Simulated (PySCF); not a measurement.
C2H4AlCl2N, neutral, multiplicity 1.

```xyz
10

Al     0.6175    -0.8511    -0.1117
H      1.8851    -1.1436    -0.9979
Cl     0.9099    -0.5933     1.9899
Cl    -1.2213    -1.7913    -0.6631
C     -0.5159     3.5015    -1.1668
C     -0.1352     2.1366    -0.8562
N      0.1610     1.0523    -0.6045
H     -1.5603     3.5233    -1.5128
H      0.1374     3.9000    -1.9575
H     -0.4188     4.1258    -0.2658
```

The structure is a stationary point at B3LYP-D3(BJ)/def2-SVP. The structure was generated by enumeration; whether it is a known compound was not checked.

All values below come from PySCF with PBE/pcSseg-1. Non-relativistic, no solvent.

Give the absolute GIAO shielding of each atom: isotropic value and principal components (ppm). (The exact figures need the calculation; the answer reports its results.)


```
atom  σ(iso)     σ11     σ22     σ33   span
----  ------  ------  ------  ------  -----
Al1    438.1   368.2   461.6   484.5  116.3
H2      27.0    23.8    24.3    33.0    9.2
Cl3    918.2   820.2   906.7  1027.6  207.4
Cl4    918.2   820.1   906.8  1027.6  207.5
C5     178.4   168.7   168.9   197.7   28.9
C6      59.0   -41.5   -39.5   258.0  299.5
N7      29.4  -120.5  -115.2   323.8  444.3
H8      28.8    24.1    27.0    35.5   11.4
H9      28.9    24.2    26.7    35.8   11.6
H10     28.8    24.1    27.0    35.5   11.4
```
